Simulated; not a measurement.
Task: These are the eigenvalues of the occupied orbitals of an atom or ion with whole-number occupations (eV). Calculated with a radial shooting solver on a logarithmic mesh with Libxc functionals: Dirac Kohn-Sham, relativistic LDA (MacDonald-Vosko exchange, VWN5 correlation), spin-unpolarised, spherical densities, finite nucleus; Fermi nuclear charge, rms radius of each element as measured or else 0.836 A^(1/3) + 0.57 fm.

| orbital | eigenvalue |
|---|---|
| 1s1/2 | -185154.0 |
| 2s1/2 | -37559.56 |
| 2p1/2 | -36588.15 |
| 2p3/2 | -26494.16 |
| 3s1/2 | -10135.17 |
| 3p1/2 | -9661.664 |
| 3p3/2 | -7222.648 |
| 3d3/2 | -6482.468 |
| 3d5/2 | -6056.917 |
| 4s1/2 | -2966.513 |
| 4p1/2 | -2735.115 |
| 4p3/2 | -2042.148 |
| 4d3/2 | -1681.827 |
| 4d5/2 | -1567.844 |
| 4f5/2 | -1091.805 |
| 4f7/2 | -1058.242 |
| 5s1/2 | -853.8072 |
| 5p1/2 | -750.6990 |
| 5p3/2 | -552.6668 |
| 5d3/2 | -402.3442 |
| 5d5/2 | -373.8881 |
| 6s1/2 | -252.8730 |
| 6p1/2 | -215.5578 |
| 5f5/2 | -196.4144 |
| 5f7/2 | -190.4577 |
| 6p3/2 | -172.1657 |
| 6d3/2 | -125.2308 |

Which element is it, and in what charge state? The configuration may be excited.

Result: Z = 111, roentgenium, charge +9: Rg9+ in [Rn] 5f14 6d(3/2: 2, 5/2: 0). The list shows which subshells hold electrons but not how many an open one holds; the 1s level, -6804.3 hartree, gives Z - s = 116.7 by -(Z - s)^2/2, which with screening and relativity narrows Z to a few neighbours, and the depths of the outer levels then fix element, charge and occupations together.

The run behind this took 0.18 s on one thread (processor not recorded).
